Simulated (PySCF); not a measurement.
# [Ra(BH4)]+ at several levels of theory

Computed with PySCF 2.14.0 (density fitting, no spin-orbit coupling) at the geometry relaxed with BP86:

```xyz
6
[Ra(BH4)]+ (singlet)
Ra    0.0000    0.0000   -0.0747
B     0.0000    0.0000    2.6576
H     0.0000    0.0000    3.8694
H     1.1742    0.0000    2.1786
H    -0.5871    1.0168    2.1786
H    -0.5870   -1.0169    2.1786
```

```
level                                           basis    state  HOMO (eV)  gap (eV)  charge on Ra1 (e)  dipole about the centre of mass (D)  largest force component (eV/Å)
 BP86    Ra CRENBL with ECP78, B def2-SVP, H def2-SVP  singlet     -10.91      4.11               1.43                                 6.63                            0.00
  PBE                                        the same  singlet     -10.82      3.94               1.42                                 6.60                            0.11
 BP86  Ra CRENBL with ECP78, B def2-TZVP, H def2-TZVP  singlet     -10.99      4.14               1.59                                 6.61                            0.31
 BP86      Ra cc-pVDZ-X2C, B x2c-SVPall, H x2c-SVPall  singlet     -10.99      4.02               1.12                                 6.47                            0.11
```

Charges are Mulliken's, which hang on the basis. The relaxation used the grid (50, 194), these runs (75, 302) or, all-electron (x2c bases, spin-free X2C Hamiltonian), (99, 590).

Q: A further run in the first row's basis gives HOMO (eV) -13.44, gap (eV) 7.76, charge on Ra1 (e) 1.50, dipole about the centre of mass (D) 7.34, largest force component (eV/Å) 0.25. Which level was it?
A. TPSS
B. TPSSh
C. CAM-B3LYP

A: C. The others give HOMO -11.48 eV (TPSSh); -10.97 eV (TPSS).

In the first row's basis the gap widens with exact exchange: 3.9 to 4.3 eV for PBE, BP86, TPSS (none); 5.1 eV for TPSSh (a fixed share); 7.8 eV for CAM-B3LYP (rising or full at long range).

No frequency check is given that shows the relaxed geometry to be a minimum.

Timing: 7 timed runs behind this (inputs of 6 atoms) needed 2.1 to 24 s of wall time each (median 3.5 s), on 2 threads of Arm Neoverse V1. The hosts were shared, so the times are rough.
